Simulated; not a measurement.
Problem. Cn, configuration [Rn] 5f14 6d10 7s2 (a chosen configuration; the ground configuration is not known). Method: Dirac Kohn-Sham, exchange-only LDA, spin-unpolarised, spherical densities, point nucleus; computed with a radial shooting solver on a logarithmic mesh with Libxc functionals. Some entries of the table are withheld. Estimate them.

orbital  occ.  eigenvalue (eV)  <r^2> (bohr^2)  r(max) (bohr)
1s1/2       2        -192816.5       0.0001387       0.005193
2s1/2       2        -39183.06        0.001974        0.03438
2p1/2       2        -37941.48        0.001281        0.02250
2p3/2       4        -27045.82        0.002435        0.03459
3s1/2       2        -10478.06         0.01311        0.09926
3p1/2       2        -9931.111         0.01151        0.09055
3p3/2       4        -7295.924         0.01752         0.1140
3d3/2       4        -6532.906         0.01281        0.08611
3d5/2       6        -6085.695         0.01433        0.09181
4s1/2       2        -2982.833         0.05910         0.2201
4p1/2       2        -2726.899             (1)         0.2150
4p3/2       4        -1976.451             (2)         0.2580
4d3/2       4        -1605.995         0.07771         0.2439
4d5/2       6        -1485.735         0.08456         0.2549
4f5/2       6        -999.1280         0.07241         0.2081
4f7/2       8        -963.7648         0.07541         0.2128
5s1/2       2        -768.4184          0.2285         0.4386
5p1/2       2        -656.4539          0.2383         0.4437
5p3/2       4        -440.9148          0.3359         0.5247
5d3/2       4        -286.0095             (3)         0.5423
5d5/2       6        -255.7868             (4)         0.5650
6s1/2       2        -135.1779          0.9555         0.8708
6p1/2       2         -95.6064           1.102         0.9171
5f5/2       6         -73.4965          0.5768         0.6088
5f7/2       8         -67.1822          0.6056         0.6214
6p3/2       4         -51.2504           1.705          1.114
6d3/2       4          -9.0201           3.283          1.348
7s1/2       2          -8.5825             (5)          2.069
6d5/2       6          -5.8542           4.037          1.438
7p1/2       0          -1.9583           14.15          2.588
7p3/2       0          -0.0827           74.68          4.058

Solution. 
(1) 4p1/2 <r^2> (bohr^2): 0.05762
(2) 4p3/2 <r^2> (bohr^2): 0.08191
(3) 5d3/2 <r^2> (bohr^2): 0.3795
(4) 5d5/2 <r^2> (bohr^2): 0.4140
(5) 7s1/2 <r^2> (bohr^2): 6.936

Time and hardware: the run behind this took 5.5 s (wall time) on one thread (processor not recorded).
